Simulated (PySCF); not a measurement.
**Orbital levels and atomic charges: C13H36Si17**

System: C13H36Si17 (nanocrystal SiC).

Cartesian coordinates (Å):
```
  1 Si   -0.9649    0.4339    0.4283
  2 Si    1.2476   -1.7752    0.4295
  3 Si   -0.9597   -1.7790   -1.7816
  4 Si    1.2390    0.4229   -1.7731
  5 C     0.1404   -0.6768   -2.8863
  6 C     0.1720   -2.8619   -0.7009
  7 C    -2.0499   -0.6485   -0.7118
  8 Si   -0.9524    0.4195   -3.9787
  9 Si    1.2423   -1.7694   -3.9723
 10 Si    1.2473   -3.9872   -1.7730
 11 Si   -3.1759    0.4177   -1.7914
 12 Si   -0.9576    0.4177    4.8352
 13 Si   -0.9522   -1.7770    2.6302
 14 Si    1.2398    0.4199    2.6203
 15 C     0.1397   -0.6874    1.5289
 16 C    -2.0376   -0.6529    3.7068
 17 Si   -3.1747    0.4277    2.6405
 18 Si    1.2507    2.6354    0.4050
 19 Si   -0.9507    2.6228   -1.7922
 20 C     0.1418    1.5422   -0.6835
 21 C    -2.0374    1.4935   -2.8576
 22 Si   -0.9608    2.6431    2.6375
 23 C     0.1607    3.7049    1.5324
 24 C     0.1157    1.5022    3.7144
 25 C    -2.0533    1.5136    1.5721
 26 Si    3.4474    0.4187    0.4155
 27 Si    3.4383   -1.7678   -1.7657
 28 C     2.3180   -2.8506   -2.8454
 29 C     2.3492   -0.6724   -0.6707
 30 C     2.3215    1.4959    1.4849
 31 H     2.0988   -2.6460    1.2933
 32 H    -1.8289   -2.6620   -2.6147
 33 H     2.1091    1.2847   -2.6336
 34 H    -0.4539   -3.4887   -0.0681
 35 H    -2.6789   -1.2774   -0.0847
 36 H    -1.8022   -0.4017   -4.8662
 37 H    -0.1318    1.2774   -4.8586
 38 H     0.4252   -2.6249   -4.8593
 39 H     2.1000   -0.9507   -4.8546
 40 H     0.4166   -4.8713   -2.6173
 41 H     2.0863   -4.8738   -0.9407
 42 H    -4.0465   -0.4188   -2.6449
 43 H    -4.0855    1.2545   -0.9780
 44 H    -0.1196   -0.4246    5.7118
 45 H    -1.7963    1.2496    5.7218
 46 H    -0.1230   -2.6538    3.4851
 47 H    -1.8286   -2.6881    1.8562
 48 H     2.1228   -0.4032    3.4953
 49 H    -2.6618   -1.2873    4.3344
 50 H    -4.0761   -0.4081    1.8188
 51 H    -4.0499    1.2538    3.4992
 52 H     2.1153    3.5205   -0.4221
 53 H    -0.1239    3.4981   -2.6504
 54 H    -1.8251    3.5368   -1.0185
 55 H    -2.6599    2.1239   -3.4905
 56 H    -1.7898    3.5419    3.4873
 57 H    -0.4462    4.3673    0.9224
 58 H     0.7847    4.3427    2.1530
 59 H     0.7505    2.1219    4.3464
 60 H    -2.6866    2.1387    0.9453
 61 H     4.3321   -0.4021    1.2700
 62 H     4.3367    1.2666   -0.4068
 63 H     4.3217   -0.9483   -2.6217
 64 H     4.3256   -2.6203   -0.9463
 65 H     2.9515   -3.4732   -3.4754
 66 H     2.9530    2.1206    2.1148
```

Method: PBE0/6-31G*, gas phase, PySCF, fitting set def2-universal-JFIT up to Ne and JKFIT beyond, grid level 1.

Problem. Give the orbital energies near the gap.

Solution. 
```tsv
orbital	eV
HOMO-4	-7.85
HOMO-3	-7.77
HOMO-2	-7.60
HOMO-1	-7.52
HOMO	-7.29
LUMO	-0.78
LUMO+1	-0.70
LUMO+2	-0.62
LUMO+3	0.15
```

Problem. Give the partial charges of the non-hydrogen atoms.

Solution. 
| atom | Mulliken | IAO | Hirshfeld |
| --- | --- | --- | --- |
| Si1 | 0.72 | 0.98 | 0.32 |
| Si2 | 0.60 | 0.85 | 0.30 |
| Si3 | 0.60 | 0.86 | 0.31 |
| Si4 | 0.56 | 0.83 | 0.30 |
| C5 | -0.78 | -1.00 | -0.30 |
| C6 | -0.78 | -0.91 | -0.27 |
| C7 | -0.77 | -0.90 | -0.27 |
| Si8 | 0.46 | 0.72 | 0.29 |
| Si9 | 0.47 | 0.72 | 0.29 |
| Si10 | 0.49 | 0.73 | 0.30 |
| Si11 | 0.48 | 0.73 | 0.29 |
| Si12 | 0.48 | 0.73 | 0.29 |
| Si13 | 0.44 | 0.72 | 0.29 |
| Si14 | 0.59 | 0.86 | 0.30 |
| C15 | -0.76 | -0.99 | -0.30 |
| C16 | -0.79 | -0.91 | -0.27 |
| Si17 | 0.48 | 0.73 | 0.29 |
| Si18 | 0.62 | 0.87 | 0.31 |
| Si19 | 0.45 | 0.72 | 0.29 |
| C20 | -0.76 | -0.99 | -0.30 |
| C21 | -0.79 | -0.91 | -0.27 |
| Si22 | 0.62 | 0.88 | 0.31 |
| C23 | -0.77 | -0.81 | -0.24 |
| C24 | -0.78 | -0.92 | -0.27 |
| C25 | -0.77 | -0.91 | -0.27 |
| Si26 | 0.47 | 0.72 | 0.29 |
| Si27 | 0.47 | 0.72 | 0.29 |
| C28 | -0.79 | -0.91 | -0.27 |
| C29 | -0.78 | -1.00 | -0.30 |
| C30 | -0.77 | -0.91 | -0.27 |

The TDDFT PBE0/6-31G* run behind this (66 atoms in its input) took 9.2 min (wall time) on 4 threads of Arm Neoverse N1, with a peak memory of 3.8 GiB. The host was shared with other jobs, which can slow a run.
